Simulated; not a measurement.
`[BH2][AlH][CH2][SiH3]` + H₂ → `[BH2][AlH][CH3]` + SiH₄ at 298.15 K and 1 bar (hydrogenolysis of a C–Si bond).

Computed with an electronic-structure code on PBE0-D4/def2-TZVP structures; ΔE is electronic, products minus reactants. CCSD(T)/CBS is the MP2 limit (def2-TZVPP, def2-QZVPP) plus CCSD(T) − MP2 in def2-TZVPP, frozen cores. This one scheme is used for every species. One conformer a species, not always the lowest.

```json
{"species": "`[BH2][AlH][CH2][SiH3]`", "CCSD(T)/CBS energy (Eh)": "-598.70247", "H − E (kJ/mol)": "226.5", "S (J/(mol·K))": "376.5"}
{"species": "H₂", "CCSD(T)/CBS energy (Eh)": "-1.17544", "H − E (kJ/mol)": "35.1", "S (J/(mol·K))": "130.4"}
{"species": "`[BH2][AlH][CH3]`", "CCSD(T)/CBS energy (Eh)": "-308.41798", "H − E (kJ/mol)": "179.2", "S (J/(mol·K))": "321.6"}
{"species": "SiH₄", "CCSD(T)/CBS energy (Eh)": "-291.46306", "H − E (kJ/mol)": "92.1", "S (J/(mol·K))": "204.8"}
```

H − E and S are ideal-gas, rigid-rotor, harmonic terms from PBE0-D4/def2-TZVP, for one conformer and one mirror image of each species. For small species the MP2-based limit differs from directly extrapolated CCSD(T) by up to some mEh (0.8 for H₂); such offsets cancel only in part. 1 Eh = 2625.50 kJ/mol, R = 8.31446 J/(mol·K).

Task: By hand: ΔE, ΔH, ΔS and ΔG.

Result: ΔE = (-308.41798) + (-291.46306) − (-598.70247) − (-1.17544) = -0.00313 Eh = -8.2 kJ/mol. Δ(H − E) = 179.2 + 92.1 − 226.5 − 35.1 = 9.7, so ΔH = 1.5 kJ/mol. ΔS = 321.6 + 204.8 − 376.5 − 130.4 = 19.5 J/(mol·K). ΔG = 1.5 − 298.15 × (19.5)/1000 = -4.3 kJ/mol.

Task: By hand: the equilibrium constant, and the temperature at which ΔG would vanish if ΔH and ΔS stayed fixed.

Result: log₁₀ K = −ΔG/(RT ln 10) = 0.8. ΔG = 0 at ΔH/ΔS = 77 K, though so small a ΔH makes that figure unsure.

TΔS isn't small against ΔH here. The sign of ΔG lies within the doubt. A doubt of 5 kJ/mol in ΔE shifts log₁₀ K by 0.9 here. Other conformers and mirror images would add mixing entropy, several J/(mol·K) or more a flexible species. Modes under 60 cm⁻¹, often nearly free rotors, make the harmonic entropy too high. These are equilibria of isolated gas molecules and say nothing of rates. Largest T1 diagnostic: 0.011 (customary marks: 0.02 for closed shells, 0.045 for open ones).

Wall times of runs on species here (2 to 12 atoms): PBE0-D4/def2-TZVPP single point (4 runs), 0.05 to 4.3 s each; CCSD(T)/def2-QZVPP single point (2 runs), 0.15 to 12 s each; PBE0-D4/def2-TZVP relaxation (4 runs), 0.15 to 26 s each; CCSD(T)/def2-TZVPP single point (4 runs), 0.1 s to 9.5 min each; MP2/def2-QZVPP single point (2 runs), 20 to 33 s each; PBE0-D4/def2-TZVP vibrational analysis (4 runs), 0.15 s to 3.5 min each. They ran on 2 threads of Arm Neoverse V1 or Arm Neoverse V2 (where recorded). Some hosts were shared, and the program was a development build.
